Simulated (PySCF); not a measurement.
Spectra and structures to be paired. The calculation used TDDFT PBE0/def2-SVPD, vertical, gas phase, core orbitals frozen in the response (PySCF). Geometries: GFN2-xTB; one conformer of each isolated species. Triplets are in the Tamm–Dancoff approximation. Ions are computed without counter-ions or solvent.

A. `CC/C=C\C(=O)Cl`
B. `C=C/C=C/C(=C)OC`
C. `C[C@@H](CC)OC(F)F`
D. `C#CC1=COC(C(=O)[O-])=C1`
E. `O=C[C@]12CC[C@H](C1)C2`

Lowest singlet levels (six at most, fewer where fewer were computed) with oscillator strengths:

1. 4.31 eV (f 0.000); 5.51 eV (f 0.005); 5.54 eV (f 0.375); 5.99 eV (f 0.010); 6.74 eV (f 0.000); 7.07 eV (f 0.000); T1 3.45 eV
2. 3.98 eV (f 0.000); 4.15 eV (f 0.000); 4.47 eV (f 0.007); 4.65 eV (f 0.000); 4.87 eV (f 0.000); 5.04 eV (f 0.061); T1 3.40 eV
3. 4.15 eV (f 0.000); 6.81 eV (f 0.002); 6.93 eV (f 0.034); 7.09 eV (f 0.030); 7.18 eV (f 0.081); 7.38 eV (f 0.010); T1 3.51 eV
4. 4.75 eV (f 0.813); 5.47 eV (f 0.215); 6.01 eV (f 0.013); 6.33 eV (f 0.000); 6.47 eV (f 0.009); 6.50 eV (f 0.000); T1 2.59 eV
5. 8.32 eV (f 0.011); 8.76 eV (f 0.026); 9.00 eV (f 0.041); 9.05 eV (f 0.019); 9.25 eV (f 0.023); 9.40 eV (f 0.002); T1 8.16 eV

Problem. Match each spectrum to its molecule.

Solution. 1 = A, 2 = D, 3 = E, 4 = B, 5 = C.
- A: S1 at 4.31 eV, HOMO-1→LUMO (87%), HOMO→LUMO (10%); Löwdin shares by element: HOMO (one of a set within 0.03 eV) carbon 63% or more, oxygen 11% (atoms not listed hold the other 26%); LUMO carbon 62% or more, oxygen 18% (atoms not listed hold the other 20%); HOMO -8.34 and LUMO -2.24 eV.
- B: S1 at 4.75 eV, HOMO→LUMO (94%); Löwdin shares by element: HOMO carbon 65% or more (atoms not listed hold the other 35%); LUMO carbon 66% or more (atoms not listed hold the other 34%); HOMO -6.16 and LUMO -1.26 eV; point group Cs, 2 of its 6 listed states under f = 0.0005.
- C: S1 at 8.32 eV, HOMO→LUMO (95%); Löwdin shares by element: HOMO oxygen 45%, carbon 26% or more, fluorine 6% or more (atoms not listed hold the other 23%); LUMO carbon 30% or more, hydrogen 12% or more (atoms not listed hold the other 59%); HOMO -8.85 and LUMO 0.62 eV.
- D: S1 at 3.98 eV, HOMO→LUMO (88%), HOMO→LUMO+3 (11%); Löwdin shares by element: HOMO oxygen 88% or more, carbon 7% or more; LUMO carbon 56% or more, oxygen 13% or more (atoms not listed hold the other 31%); HOMO -2.20 and LUMO 2.67 eV; point group Cs, 4 of its 6 listed states under f = 0.0005.
- E: S1 at 4.15 eV, HOMO→LUMO (98%); S1 has the pattern of n→π* at C=O; HOMO -7.33 and LUMO -0.88 eV; point group Cs, 1 of its 6 listed states under f = 0.0005.

Cost: 5 timed runs behind this (TDDFT PBE0/def2-SVPD; inputs of 13 to 18 atoms) needed 37 to 86 s of wall time each (median 43 s), on one thread of various AMD EPYC and Arm Neoverse processors (where recorded). Some hosts were shared with other jobs, which can slow a run.
